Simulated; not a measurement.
InEt2Br (C₄H₁₀BrIn), relaxed as a singlet with RKS PBE0-D4/def2-SVP, starting from the GFN2-xTB geometry. Force threshold 0.02 eV/Å.

In the def2 sets In takes a core potential; there is no spin–orbit coupling.

Start:

```xyz
16

In   -0.0273    0.4688    0.2017
C     1.8746   -0.7167    0.6423
C     3.1298    0.0819    0.3390
H     1.8098   -1.6132    0.0236
H     1.8399   -1.0119    1.6928
H     4.0198   -0.5022    0.5825
H     3.1778    0.3495   -0.7184
H     3.1582    1.0012    0.9280
C    -1.8274   -0.1477   -1.0575
C    -3.1308   -0.0166   -0.2897
H    -1.6385   -1.1807   -1.3546
H    -1.8316    0.4799   -1.9510
H    -3.9742   -0.3013   -0.9226
H    -3.1339   -0.6623    0.5909
H    -3.2878    1.0132    0.0385
Br   -0.1584    2.7580    1.2546
```

```json
{"step": "1", "energy (eV)": "-79507.9109", "largest force component (eV/Å)": "1.116", "SCF passes": "16"}
{"step": "2", "energy (eV)": "-79508.0433", "largest force component (eV/Å)": "0.336", "SCF passes": "19"}
{"step": "3", "energy (eV)": "-79508.0894", "largest force component (eV/Å)": "0.109", "SCF passes": "18"}
{"step": "4", "energy (eV)": "-79508.0968", "largest force component (eV/Å)": "0.065", "SCF passes": "18"}
{"step": "5", "energy (eV)": "-79508.1021", "largest force component (eV/Å)": "0.061", "SCF passes": "17"}
{"step": "6", "energy (eV)": "-79508.1059", "largest force component (eV/Å)": "0.108", "SCF passes": "18"}
{"step": "7", "energy (eV)": "-79508.1085", "largest force component (eV/Å)": "0.062", "SCF passes": "18"}
{"step": "8", "energy (eV)": "-79508.1120", "largest force component (eV/Å)": "0.055", "SCF passes": "18"}
{"step": "9", "energy (eV)": "-79508.1136", "largest force component (eV/Å)": "0.110", "SCF passes": "18"}
{"step": "10", "energy (eV)": "-79508.1153", "largest force component (eV/Å)": "0.053", "SCF passes": "18"}
{"step": "11", "energy (eV)": "-79508.1162", "largest force component (eV/Å)": "0.088", "SCF passes": "17"}
{"step": "12", "energy (eV)": "-79508.1177", "largest force component (eV/Å)": "0.050", "SCF passes": "17"}
{"step": "13", "energy (eV)": "-79508.1180", "largest force component (eV/Å)": "0.069", "SCF passes": "18"}
{"step": "14", "energy (eV)": "-79508.1187", "largest force component (eV/Å)": "0.043", "SCF passes": "13"}
{"step": "15", "energy (eV)": "-79508.1191", "largest force component (eV/Å)": "0.012", "SCF passes": "18"}
{"step": "16", "energy (eV)": "-79508.1195", "largest force component (eV/Å)": "0.020", "SCF passes": "17"}
{"step": "17 (rejected)", "energy (eV)": "-79508.1192", "largest force component (eV/Å)": "0.082", "SCF passes": "17"}
{"step": "18", "energy (eV)": "-79508.1198", "largest force component (eV/Å)": "0.014", "SCF passes": "18"}
{"step": "19", "energy (eV)": "-79508.1199", "largest force component (eV/Å)": "0.039", "SCF passes": "17"}
{"step": "20", "energy (eV)": "-79508.1201", "largest force component (eV/Å)": "0.011", "SCF passes": "13"}
```

Force components are those of the run's own axes.

End:

| atom | x (Å) | y (Å) | z (Å) |
| --- | --- | --- | --- |
| In1 | -0.0020 | 0.0424 | 0.0164 |
| C2 | 1.9835 | -0.7826 | 0.2906 |
| C3 | 3.0607 | 0.2587 | 0.5579 |
| H4 | 2.2126 | -1.3965 | -0.5962 |
| H5 | 1.8888 | -1.4878 | 1.1349 |
| H6 | 4.0331 | -0.2177 | 0.7700 |
| H7 | 3.2083 | 0.9292 | -0.3032 |
| H8 | 2.8083 | 0.8991 | 1.4170 |
| C9 | -1.9058 | -0.4732 | -0.8824 |
| C10 | -3.0943 | 0.2791 | -0.3013 |
| H11 | -2.0274 | -1.5659 | -0.7996 |
| H12 | -1.7832 | -0.2594 | -1.9587 |
| H13 | -4.0232 | 0.0417 | -0.8473 |
| H14 | -3.2653 | 0.0251 | 0.7567 |
| H15 | -2.9508 | 1.3697 | -0.3450 |
| Br16 | -0.1435 | 2.3381 | 1.0902 |

By distances, no bond broke or formed. The bond that changes most is In1–C2, from 2.28 to 2.17 Å (atoms count from 1).

The force fell under the threshold at step 15, but the optimiser went on. No frequencies were taken in this run, so the end may be a saddle point.

Hardware: 2 threads of AMD EPYC 7R13 on a shared host. Wall time 1.7 min.
